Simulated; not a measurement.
Reactions of `CCC(C)(C)C(C)(C)C`.

Computed with an electronic-structure code on PBE0-D4/def2-TZVP structures; ΔE is electronic, products minus reactants. CCSD(T)/CBS adds triple-zeta CCSD(T) − MP2 to the extrapolated MP2 energy (def2 sets, frozen cores). This one scheme is used for every species. No spin–orbit coupling; open shells (•) take unrestricted orbitals. One conformer a species, not always the lowest.

Q: Order these by ΔE at CCSD(T)/CBS, lowest first. (Estimate.)
A. `CCC(C)(C)C(C)(C)C` → `CC(C)(C)CC(C)(C)C`
B. `CCC(C)(C)C(C)(C)C` + H₂ → `CC(C)C(C)(C)C` + `CC`
C. `CCC(C)(C)C(C)(C)C` → `CC[C](C)C`• + `C[C](C)C`•
D. `CCC(C)(C)C(C)(C)C` → `CCC(C)(C)C(C)C` + `[CH2]` (triplet)
E. `CCC(C)(C)C(C)(C)C` + `C#CCCC` → `CCC#CCCC` + `CC(C)C(C)(C)C`
F. `CCC(C)(C)C(C)(C)C` + `CCC(C)O` → `CCC(C)OC(C)(C)C` + `CCC(C)C`
G. `CCC(C)(C)C(C)(C)C` + `BNB` → `BN(B)CC` + `CC(C)C(C)(C)C`

A: B (-15.8 kcal/mol), E (-6.1 kcal/mol), A (-0.7 kcal/mol), F (+2.2 kcal/mol), G (+4.1 kcal/mol), C (+84.0 kcal/mol), D (+103.0 kcal/mol).

Largest T1 diagnostic: 0.011, for `[CH2]` (triplet).

Wall times of runs on species here: PBE0-D4/def2-TZVP vibrational analysis (9 runs), 0.15 s to 2.9 min each. They ran on 2 to 4 threads of various AMD EPYC, Arm Neoverse and Intel Xeon processors (where recorded), plus one NVIDIA H100 GPU for one of the runs. Some shared hosts and GPUs; development build.
